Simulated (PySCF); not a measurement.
C₂H₂F₃O₂ (SMILES O=C([OH2+])C(F)(F)F), charge +1, singlet, geometry from GFN2-xTB. Base run: M062X/3-21G run with PySCF.

Geometry (Å):
```xyz
9

O      1.1439    -0.5080     1.5259
C      0.7614    -0.2152     0.4808
O      1.7796     0.0105    -0.6240
C     -0.6632     0.0983    -0.0980
F     -0.9263     1.3771     0.0766
F     -0.6500    -0.1621    -1.4101
F     -1.5560    -0.6502     0.4951
H      2.7030    -0.2687    -0.4006
H      1.5108    -0.1327    -1.5666
```
Charge +1, spin multiplicity 1.
All else is at PySCF's defaults.
Base energy -523.94763 Eh.

Variants of this job, named by their change:

| change | ΔE vs base (kcal/mol) | <S^2> | SCF cycles |
|---|---|---|---|
| base | 0.000 | 0.000 | 11 |
| charge = 3; multiplicity = 1 | 1087.8 | 0.000 | 16 |
| charge = 0; multiplicity = 2; reference = restricted open-shell | -115.1 | 0.750 | 11 |
| charge = 0; multiplicity = 2 | -115.8 | 0.753 | 14 |
| charge = 1; multiplicity = 3; reference = restricted open-shell | … | 2.000 | 14 |
| reference = unrestricted | 0.000 | 0.000 | 12 |
| charge = 1; multiplicity = 3 | … | … | 15 |
| charge = 2; multiplicity = 2 | 444.9 | 0.761 | 16 |
| charge = 2; multiplicity = 4 | … | … | 28 |
| charge = 1; multiplicity = 5 | 354.7 | 6.010 | 24 |
| charge = 2; multiplicity = 2; reference = restricted open-shell | 446.7 | 0.750 | 14 |

What belongs in the gaps?


- charge = 1; multiplicity = 3; reference = restricted open-shell, ΔE vs base (kcal/mol): 128.5
- charge = 1; multiplicity = 3, ΔE vs base (kcal/mol): 126.8
- charge = 1; multiplicity = 3, <S^2>: 2.007
- charge = 2; multiplicity = 4, ΔE vs base (kcal/mol): 597.6
- charge = 2; multiplicity = 4, <S^2>: 3.762

Open shells are given as the SCF converged; they aren't shown to be the lowest states, and a large step between rows can be another state.

All states are at the same geometry, so the differences are vertical. Another spin state of an ion may lie lower. Anions depend strongly on diffuse functions, and one that lies above the neutral species isn't bound at this level. A row whose <S^2> is well above S(S+1) is a mixture of spin states.
